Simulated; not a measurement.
Reactions of `BC`.

Program: an electronic-structure code. Geometries: PBE0-D4/def2-TZVP. ΔE: electronic, gas phase. CCSD(T)/CBS is the MP2 limit (def2-TZVPP, def2-QZVPP) plus CCSD(T) − MP2 in def2-TZVPP, frozen cores. This one scheme is used for every species. Functionals use def2-TZVPP. For Ge, Se outer-core shells are correlated without core-valence functions, which leaves a few kJ/mol of doubt a bond. Scalar relativity is left out up to krypton. Each species was taken in one conformer, which may not be the lowest.

| reaction | CCSD(T)/CBS(def2) (eV) |
| --- | --- |
| `BC` + `S=CS` → `CSC=S` + BH₃ | ? |
| `BC` + `CC(O)[SeH]` → `B[Se]C(C)O` + CH₄ | -1.20 |
| `BC` + `[OH][GeH3]` → `B[O][GeH3]` + CH₄ | ? |
| `BC` + `O[SiH2][GeH2][F]` → `BO[SiH2][GeH2][F]` + CH₄ | -1.42 |
| `BC` + `[NH2][GeH]([NH2])[NH2]` → `[CH3][Ge]([NH2])([NH2])[NH2]` + BH₃ | 0.12 |
| `BC` + `C[O][AlH][NH2]` → `B[NH][AlH][O]C` + CH₄ | -1.32 |
| `BC` + `C#C[SiH2]C[SiH3]` → `B[SiH2]C[SiH3]` + `C#CC` | 0.93 |
| `BC` + `CO[SiH3]` → `B[SiH2]OC` + CH₄ | 0.22 |

(1) Fill in the missing values. (Estimate.)

Largest T1 diagnostic: 0.018, for `S=CS`.

Results:

(1) Computed: `BC` + `S=CS` → `CSC=S` + BH₃: +0.56 eV; `BC` + `[OH][GeH3]` → `B[O][GeH3]` + CH₄: -1.54 eV.

Wall-clock times of runs on species here: CCSD(T)/def2-TZVPP single point (20 runs), 0.55 s to 6.1 min each. They ran on 2 to 4 threads of various AMD EPYC, Arm Neoverse and Intel Xeon processors (where recorded), plus one NVIDIA H100 GPU for 2 of the runs. Some shared hosts and GPUs; development build.
